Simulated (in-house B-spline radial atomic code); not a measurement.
Ionisation energies with and without relativity, with size and susceptibility from the Dirac run. Dirac energy differences include first-order Breit, QED and recoil terms. NIST's values go from ground level to ground level; the uncertainty of those that are theory runs from under 0.1 % in few-electron ions to several per cent in heavy many-electron ones. Computed with a B-spline radial code for spherical atoms: non-relativistic Hartree-Fock and Dirac-Hartree-Fock, averages of the configuration (point nuclei without relativity, finite nuclei with it).

| ion | configuration | configuration after | ionisation non-relativistic (eV) | ionisation Dirac Breit and QED (eV) | tabulated value (eV) | tabulated kind | radius at density 0.001 (bohr) | diamagnetic susceptibility (10⁻⁶ cm³/mol) |
| --- | --- | --- | --- | --- | --- | --- | --- | --- |
| Mn | [Ar] 3d5 4s2 | [Ar] 3d5 4s1 | 6.562 | 6.636 | 7.434038 | measured | 4.65 | -33.709 |
| Sr | [Kr] 5s2 | [Kr] 5s1 | 4.678 | 4.748 | 5.694867 | measured | 5.328 | -58.862 |
| Cd | [Kr] 4d10 5s2 | [Kr] 4d10 5s1 | 6.926 | 7.342 | 8.99382 | measured | 4.499 | -41.462 |
| U | [Rn] 5f3 6d1 7s2 | [Rn] 5f3 7s2 | - | 4.511 | 6.19405 | measured | 5.464 | -86.526 |

Cost: 15 timed runs behind this took 0.06 to 2.1 s of wall time each (median 1.4 s), on one thread (processor not recorded).
